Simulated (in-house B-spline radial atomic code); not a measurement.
A calculation on Rn5+: its settings, and results tabulated from the run. Computed with a B-spline radial code for spherical atoms: Dirac-Kohn-Sham PBEsol, spherical fractional occupations, Fermi nucleus of rms radius 5.6915 fm.

Command:
```bash
python run_scf.py task.json out
```
Settings (nuclear radius in fm, mass in u):
```
Z                86
configuration    [Xe] 4f14 5d10 6s2 6p1
hamiltonian      dirac
method           pbesol
spin_polarised   False
nucleus          fermi
rms_radius       5.6915
atomic_mass      222.01758
speed_of_light   137.035999084
```

Output (hartree, bohr):
```
 radial grid: 70 intervals, B-splines of order 8, outer radius 33.6842 bohr

 iter        energy (Eh)    residual
    1      -23594.706721    1.13e+00
    2      -23598.908506    2.67e-01
    3      -23600.189288    6.11e-02
    4      -23600.263160    1.75e-02
    5      -23600.269474    7.54e-03
    6      -23600.270757    7.58e-04
    7      -23600.270763    2.16e-04
    8      -23600.270764    9.92e-06
    9      -23600.270764    5.48e-07

 total energy                    -23600.27076
 kinetic                           27953.8578
 electron-nucleus                 -59957.9517
 Hartree                            8820.0999
 exchange-correlation               -416.2768

 first-order corrections (not in the total)
   Gaunt                            32.8951
   retardation                      -3.4858
   frequency dependence             -0.7077
   self-energy                      25.4910
   Uehling                          -5.7622
   Wichmann-Kroll                    0.2825
   recoil                            0.0341

 orbital      occ     eigenvalue          <r>       <r^2>       <1/r>       <r^4>     <1/r^2>       r_max    small
 1s1/2      2.000     -3615.4241    0.0150503 0.000315591     109.143 2.78981e-07     31019.6     0.00913  1.09e-01
 2s1/2      2.000      -659.5178    0.0625465  0.00470032     27.2278  3.9119e-05     4661.77     0.05367  2.53e-02
 2p1/2      2.000      -635.0410    0.0510341  0.00327874     27.1992 2.27597e-05     1480.16      0.0389  2.55e-02
 2p3/2      4.000      -534.0156    0.0604584  0.00445284     21.0806 3.89272e-05     609.144     0.04708  2.21e-02
 3s1/2      2.000      -163.3047     0.162616   0.0304059     9.96398  0.00140152     1085.39      0.1511  8.60e-03
 3p1/2      2.000      -152.1076      0.15327   0.0274815     9.87986  0.00120204     354.348      0.1404  8.56e-03
 3p3/2      4.000      -129.2608     0.170363   0.0337218     8.27172  0.00178076     148.069      0.1568  7.56e-03
 3d3/2      4.000      -110.9281     0.147513   0.0255382     8.17462  0.00114978      84.034      0.1212  7.46e-03
 3d5/2      6.000      -106.1425     0.152645   0.0272172     7.82901  0.00129054     75.5602      0.1257  7.20e-03
 4s1/2      2.000       -40.5075     0.356624    0.143713     4.25256   0.0297153     288.476      0.3381  3.03e-03
 4p1/2      2.000       -35.5574     0.356332    0.144632      4.1453    0.030831     92.8736      0.3348  2.93e-03
 4p3/2      4.000       -29.8101     0.391614    0.174268     3.58915   0.0445674     39.1093      0.3675  2.55e-03
 4d3/2      4.000       -21.7601     0.392391    0.177685     3.40067   0.0492818     21.0304       0.357  2.34e-03
 4d5/2      6.000       -20.6889     0.403394    0.187557     3.27933   0.0548075     18.8975      0.3667  2.25e-03
 5s1/2      2.000        -9.4563     0.768871    0.661494     1.82422    0.620536      67.832      0.7205  8.86e-04
 5p1/2      2.000        -7.6561     0.809921    0.737564     1.70902    0.787985     20.5234      0.7483  7.98e-04
 5p3/2      4.000        -6.4464     0.892997    0.896205     1.50614     1.16488     8.73335      0.8221  6.74e-04
 4f5/2      6.000       -10.1770     0.404214    0.193527     2.97565   0.0699304     10.8502      0.3184  1.90e-03
 4f7/2      8.000        -9.9180     0.410001    0.198993     2.92981   0.0738615     10.4888      0.3228  1.86e-03
 5d3/2      4.000        -3.8482      1.04316     1.23956     1.26318     2.37479      3.8442      0.9182  4.93e-04
 5d5/2      6.000        -3.6812      1.07475     1.31555     1.21998      2.6753     3.44619      0.9447  4.67e-04
 6s1/2      2.000        -2.6947      1.71127      3.2544    0.766829     14.8307     13.4233       1.588  2.09e-04
 6p1/2      0.333        -2.1914      1.89503     3.99869    0.686295     22.6205     3.75961       1.744  1.72e-04
 6p3/2      0.667        -1.9770      2.06788     4.75517    0.621425     31.7671     1.70256       1.913  1.49e-04

 Slater integrals (Eh)
   F0(6s1/2,6s1/2)               0.524949
   F0(6s1/2,6p1/2)               0.496989
   G1(6s1/2,6p1/2)               0.341830
   F0(6s1/2,6p3/2)               0.470857
   G1(6s1/2,6p3/2)               0.289695
   F0(6p1/2,6p1/2)               0.474194
   F0(6p1/2,6p3/2)               0.452413
   G2(6p1/2,6p3/2)               0.241261
   F0(6p3/2,6p3/2)               0.434475
   F2(6p3/2,6p3/2)               0.240471
```

Time taken, with all properties: 2.5 s on 1 thread of Arm Neoverse V1 (shared host).

For the Dirac Hamiltonian the kinetic term is c α·p + (β - 1)c².
